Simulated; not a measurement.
Cu(THT)H (C4H9CuS). Total charge 0; singlet. Geometry PBE-D4/def2-SVP, basis def2-TZVP.

| run | HOMO (eV) | LUMO (eV) |
| --- | --- | --- |
| A | -5.91 | -0.30 |
| B | -4.77 | -1.17 |
| C | -4.72 | -1.38 |
| D | -4.62 | -1.29 |
| E | -6.83 | 0.57 |
| F | -5.81 | -0.43 |

The runs used BHLYP, PBE, PBE0, r2SCAN, r2SCAN0, revPBE. Estimate which is which.

A r2SCAN0 (25 % exact exchange); B r2SCAN (0 % exact exchange); C PBE (0 % exact exchange); D revPBE (0 % exact exchange); E BHLYP (50 % exact exchange); F PBE0 (25 % exact exchange). Exact exchange lowers occupied and raises empty levels; among semilocal functionals meta-GGAs tend to open the gap a little, and such runs are hard to tell apart. The gap grows from 3.33 eV (revPBE) to 7.40 eV (BHLYP).

Run times: 6 timed runs behind this (inputs of 15 atoms) took 4.5 to 11 s of wall time each (median 8.3 s), on 4 threads of Arm Neoverse V1. The hosts were shared with other jobs. The program was a development build.
